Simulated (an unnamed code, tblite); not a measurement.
Cost and result up the ladder for C16H36Si16, a nanocrystal cut from zinc blende SiC (hydrogen-capped) (68 atoms). Total charge 0; singlet. Geometry: PBE-D4/def2-SVP.

```xyz
68

Si    1.497    1.146   -2.698
Si    2.478   -1.447   -1.245
Si    1.796    2.759   -0.026
Si    2.777    0.167    1.430
Si    0.742   -4.058   -1.297
Si   -0.236   -1.460   -2.756
Si    0.060    0.170   -0.109
Si   -2.679    0.141   -1.608
Si   -1.668   -2.420   -0.176
Si   -0.944    2.745   -1.551
Si   -2.383    1.738    1.040
Si    1.046   -2.407    1.335
Si    1.336   -0.847    4.024
Si   -1.372   -0.823    2.471
Si    0.359    1.751    2.566
Si   -4.118   -0.873    0.987
C     0.402    0.016   -3.765
C     1.268   -2.514   -2.256
C     2.988    0.028   -2.325
C     3.309    1.760    0.543
C     0.604    1.711   -1.100
C     1.600   -0.870    0.346
C     1.005    3.268    1.625
C     1.858    0.669    3.020
C    -2.217    1.733   -2.533
C    -0.132   -3.446    0.267
C    -1.131   -0.883   -1.174
C    -0.833    0.723    1.490
C    -3.550    0.643    0.009
C    -2.556   -1.858    1.406
C    -1.935    3.254   -0.011
C     0.165   -1.845    2.921
H     1.920    2.373   -3.470
H     3.691   -2.262   -0.864
H     2.216    3.972   -0.822
H     3.986   -0.670    1.775
H     1.942   -4.901   -0.940
H    -0.188   -4.911   -2.126
H    -1.193   -2.286   -3.583
H    -3.603   -0.706   -2.451
H    -2.608   -3.250   -1.018
H    -0.498    3.959   -2.332
H    -3.070    2.168    2.315
H     2.263   -3.227    1.694
H     2.539   -1.675    4.407
H     0.641   -0.431    5.298
H    -2.077   -0.384    3.734
H    -0.366    2.182    3.820
H    -5.071   -1.712    0.170
H    -4.838   -0.458    2.248
H     1.047   -0.387   -4.577
H    -0.427    0.555   -4.260
H     1.789   -2.830   -3.189
H     3.342   -0.376   -3.300
H     3.842    0.576   -1.883
H     4.022    1.547   -0.276
H     3.853    2.389    1.282
H     1.810    3.727    2.242
H     0.218    4.038    1.511
H     2.551    1.287    3.635
H    -1.896    1.519   -3.570
H    -3.137    2.355   -2.609
H    -0.463   -4.323    0.869
H    -4.443    1.253   -0.259
H    -2.840   -2.766    1.986
H    -1.429    4.030    0.595
H    -2.886    3.705   -0.372
H    -0.172   -2.753    3.471
```

The unnamed code on 4 threads of AMD EPYC 7R13 on a shared host and a share (37 GiB) of an NVIDIA H100 80GB HBM3; xTB runs through tblite. Times are rough, summed over both states, and most runs start from the orbitals of an earlier one. PBE0-D4/def2-SVP serves as the yardstick here, not as an exact answer. The other state is a triplet.

The xTB rows come from tblite. Single mean-field runs in def2-SVP are fitted with def2-universal-jkfit. HOMO above LUMO, or a gap near zero within one spin, warns that the state may not be the lowest or that an electron is smeared out.

xTB has no spin-polarisation term.

```tsv
level	functions	wall time	vertical triplet (eV)	difference from PBE0-D4/def2-SVP (eV)	remarks
GFN1-xTB	280	–	4.46	-1.16	–
GFN2-xTB	244	–	4.13	-1.48	–
PBE-D4/def2-SVP (with forces)	692	30 s	4.76	-0.85	gap within one spin near zero (triplet)
PBE0-D4/def2-SVP (with forces)	692	53 s	5.62	0.00	–
```
